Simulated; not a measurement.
Species: Po56+. Configuration: [Ar] 3d10. Method: Dirac Kohn-Sham, PBE, spin-unpolarised, spherical densities, finite nucleus; Fermi nuclear charge, rms radius 5.5628 fm; computed with a radial shooting solver on a logarithmic mesh with Libxc functionals.

Normalised radial functions P(r) = r R(r) (large component), r in bohr:

```
   r/bohr * 2p1/2, o 3p1/2 (the largest magnitude, 4.06, reaches the edge; | marks zero, & curves that meet)
 0.001585                             |&
 0.001773                             |&
 0.001967                             |o*
   0.0022                             |o*
 0.002442                             |o*
 0.002731                             |o*
 0.003055                             |o *
 0.003389                             | o*
 0.003791                             | o*
 0.004207                             | o *
 0.004705                             | o *
 0.005221                             | o  *
 0.005839                             |  o *
 0.006531                             |  o  *
 0.007247                             |   o  *
 0.008106                             |   o   *
 0.008995                             |    o   *
  0.01006                             |    o    *
  0.01116                             |     o    *
  0.01249                             |     o      *
  0.01397                             |      o      *
   0.0155                             |       o       *
  0.01733                             |        o       *
  0.01923                             |        o         *
  0.02151                             |         o          *
  0.02387                             |         o           *
   0.0267                             |          o            *
  0.02986                             |          o             *
  0.03314                             |          o              *
  0.03706                             |         o                *
  0.04113                             |        o                 *
    0.046                             |       o                  *
  0.05104                             |     o                   *
  0.05709                             |   o                   *
  0.06386                             |o                    *
  0.07085                           o |                   *
  0.07925                       o     |                *
  0.08794                    o        |              *
  0.09836                o            |           *
   0.1091              o              |        *
   0.1221            o                |      *
   0.1365           o                 |   *
   0.1515           o                 |  *
   0.1695            o                | *
    0.188              o              |*
   0.2103                o            |*
   0.2334                   o         *
    0.261                     o       *
    0.292                        o    *
    0.324                          o  *
   0.3624                           o *
   0.4021                            o*
   0.4497                             &
    0.499                             &
   0.5582                             &
```

2p1/2: eigenvalue -19395.4 eV, 0 radial nodes, <r> = 0.0528 bohr, 90 % of the charge inside 0.0884 bohr. 3p1/2: eigenvalue -6857.0 eV, 1 radial node at r = 0.0654 bohr, <r> = 0.155 bohr, 90 % of the charge inside 0.233 bohr.

Run time: the calculation behind this took 0.1 s (wall time) on one thread (processor not recorded).
